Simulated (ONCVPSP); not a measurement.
# Building the ONCV potential for cadmium (Cd) (PBE, scalar-relativistic).

The input file (ONCVPSP 4.0.1):

```
# ATOM AND REFERENCE CONFIGURATION
# atsym  z   nc   nv     iexc    psfile
  Cd 48.00    6    4        4      upf
#
#   n    l    f
    1    0    2.00
    2    0    2.00
    2    1    6.00
    3    0    2.00
    3    1    6.00
    3    2   10.00
    4    0    2.00
    4    1    6.00
    4    2   10.00
    5    0    1.00
#
# PSEUDOPOTENTIAL AND OPTIMIZATION
# lmax
    2
#
#   l,   rc,      ep,       ncon, nbas, qcut
    0    1.15    0.00    5    9   11.10
    1    1.55    0.00    4    8    8.30
    2    1.40    0.00    4    8   12.50
#
# LOCAL POTENTIAL
# lloc, lpopt,  rc(5),   dvloc0
    4    5    1.05    4.00
#
# VANDERBILT-KLEINMAN-BYLANDER PROJECTORs
# l, nproj, debl
    0    3    1.60
    1    2    1.30
    2    1    3.10
#
# MODEL CORE CHARGE
# icmod, fcfact, rcfact
    3    3.25    1.65
#
# LOG DERIVATIVE ANALYSIS
# epsh1, epsh2, depsh
   -6.00    5.00    0.04
#
# OUTPUT GRID
# rlmax, drl
    6.00    0.01
#
# TEST CONFIGURATIONS
# ncnf
    4
# nvcnf
#   n    l    f
    4
    4    0    2.00
    4    1    6.00
    4    2   10.00
    5    0    2.00
#
    4
    4    0    2.00
    4    1    6.00
    4    2   10.00
    5    0    0.00
#
    4
    4    0    2.00
    4    1    6.00
    4    2    9.00
    5    0    0.00
#
    5
    4    0    2.00
    4    1    6.00
    4    2   10.00
    5    0    1.00
    5    1    1.00
#
```

Command:

```bash
oncvpsp.x < Cd.dat > Cd.out
```

Resulting log (shortened: citation, most of the input echo, consistency checks and plot data are left out):

```
ONCVPSP  (Optimized Norm-Conservinng Vanderbilt PSeudopotential)
scalar-relativistic version 4.0.1

#   n    l    f        energy (Ha)
    1    0    2.00    -9.7512921E+02
    2    0    2.00    -1.4504235E+02
    2    1    6.00    -1.3017575E+02
    3    0    2.00    -2.7295409E+01
    3    1    6.00    -2.2418795E+01
    3    2   10.00    -1.4788142E+01
    4    0    2.00    -4.2171603E+00
    4    1    6.00    -2.7863452E+00
    4    2   10.00    -7.5373988E-01
    5    0    1.00    -4.7988107E-01

Reference configufation results
  iterations    24
  all-electron total energy (Ha)   -5.59431303D+03

Begin loop to  construct optimized pseudo wave functions
and semi-local pseudopoentials for all angular momenta

   Wellstate for l =  0  n =  6
     eigenvalue =   1.1201
     asymptotic potential =   1.6201
     half-point radius =  2.9660

Calculating optimized projector #   1

 for l=   0

    Fraction of norm inside rc  0.831591
    Optimizing pswf for qcut=  11.09 a_B^-1,  ecut=  61.46 Ha
    Residual kinetic energy error=  1.75D-05 Ha
 ERROR pspot:  first pseudo wave function has node,          program will stop
 ERROR pspot: try changing psp parameters for this l
```

The run stopped because the optimised pseudo-wave of the first projector has a node, so the radial equation cannot be inverted for a potential.

The run took about 0.17 s on one core of a shared server CPU.
